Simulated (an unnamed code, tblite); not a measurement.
Spin states of trans-[Ni(NH3)2(en)2]2+ (C₄H₂₂N₆Ni²⁺), formally d⁸, each relaxed with PBE-D4/def2-SVP in the unnamed code. Electronic energies in the gas phase.

The xTB rows come from tblite. In the singlet geometry the species has come apart into loosely held pieces. The name describes the triplet; other states may take another shape.

Singlet geometry:

```xyz
33

Ni   -0.170   -0.344   -0.265
N     3.478   -0.874    1.375
H     4.398   -0.783    0.915
H     3.371   -1.885    1.550
H     3.620   -0.465    2.313
N    -2.456    2.950    0.217
H    -1.915    3.820    0.093
H    -3.153    3.180    0.944
H    -3.005    2.863   -0.652
N    -1.854   -1.313   -0.428
C    -1.858   -2.082   -1.712
C    -0.455   -2.627   -1.898
N     0.482   -1.474   -1.713
H    -1.940   -1.973    0.366
H    -2.697   -0.718   -0.371
H    -2.619   -2.889   -1.707
H    -2.122   -1.381   -2.530
H    -0.220   -3.387   -1.124
H    -0.325   -3.110   -2.888
H     0.513   -0.917   -2.586
H     1.447   -1.821   -1.584
N     1.513    0.553   -0.056
C     1.313    1.809    0.723
C     0.303    1.477    1.802
N    -0.841    0.819    1.106
H     2.219   -0.079    0.488
H     1.986    0.777   -0.947
H     2.272    2.176    1.145
H     0.922    2.599    0.050
H     0.735    0.771    2.541
H    -0.031    2.378    2.358
H    -1.472    1.600    0.672
H    -1.439    0.349    1.803
```

Triplet geometry:

Cartesian coordinates in Å:
```
Ni 0.001 0.001 0.000
N -0.885 1.071 -1.687
H -1.544 1.821 -1.420
H -1.436 0.483 -2.333
H -0.207 1.546 -2.304
N 0.875 -1.071 1.692
H 1.071 -0.487 2.522
H 1.778 -1.531 1.494
H 0.290 -1.837 2.062
N -0.215 -1.878 -1.033
C -1.388 -2.585 -0.453
C -2.502 -1.585 -0.176
N -1.984 -0.488 0.684
H -0.373 -1.740 -2.043
H 0.609 -2.496 -0.995
H -1.758 -3.401 -1.110
H -1.069 -3.073 0.492
H -2.861 -1.140 -1.128
H -3.377 -2.100 0.273
H -1.979 -0.807 1.665
H -2.656 0.294 0.682
N 0.237 1.863 1.062
C 1.677 2.232 1.008
C 2.221 1.936 -0.382
N 1.971 0.509 -0.716
H -0.313 2.619 0.626
H -0.081 1.860 2.043
H 1.853 3.295 1.273
H 2.221 1.627 1.765
H 1.701 2.567 -1.134
H 3.296 2.204 -0.441
H 2.697 -0.067 -0.263
H 2.130 0.357 -1.723
```

Run but left out: HF/def2-SVP, MP2/def2-SVP (singlet: restricted singlet, unstable towards broken spin symmetry).

Only these spin states were relaxed. The singlet has fallen apart into loose fragments. The triplet has other bonds than the singlet, so the gap mixes isomer and spin.

| level | triplet − singlet (kcal/mol) | lowest of these | remarks |
| --- | --- | --- | --- |
| GFN1-xTB | -4.9 | triplet | – |
| GFN2-xTB | -5.3 | triplet | – |
| PBE-D4/def2-TZVP | 8.3 | singlet | restricted SCF unstable in HF (singlet) |
| BLYP-D4/def2-TZVP | 6.2 | singlet | restricted SCF unstable in HF (singlet) |
| r2SCAN-D4/def2-TZVP | -8.6 | triplet | restricted SCF unstable in HF (singlet) |
| PBE0-D4/def2-TZVP | -11.8 | triplet | restricted SCF unstable in HF (singlet) |

| state | donor atoms | mean metal–ligand distance (Å) | range (Å) | Mulliken spin on the metal (PBE0) |
| --- | --- | --- | --- | --- |
| singlet | 4 | 1.934 | 1.92–1.95 | 0 |
| triplet | 6 | 2.166 | 2.16–2.19 | 1.64 |

⟨S²⟩ at PBE0-D4/def2-TZVP: singlet 0.00 (pure 0.00), triplet 2.00 (pure 2.00).

Change of the triplet − singlet gap on mixing in exact exchange, in kcal/mol: PBE to PBE0 (25 % exact exchange) -20.1.

The xTB methods have no spin-polarisation term.

Wall time of the runs with 33 atoms in the input: BLYP-D4/def2-TZVP single point in the unnamed code (2 runs), 7.5 to 17 s each on 8 threads; PBE-D4/def2-TZVP single point in the unnamed code (2 runs), 8 to 18 s each on 8 threads; r2SCAN-D4/def2-TZVP single point in the unnamed code (2 runs), 14 to 31 s each on 8 threads; PBE0-D4/def2-TZVP single point in the unnamed code (2 runs), 18 to 53 s each on 8 threads; PBE-D4/def2-SVP relaxation in the unnamed code (2 runs), 27 to 89 s each on 8 threads. They ran on Arm Neoverse V1. Each time covers all that its run computed. The hosts were shared with other jobs. The unnamed code was a development build.
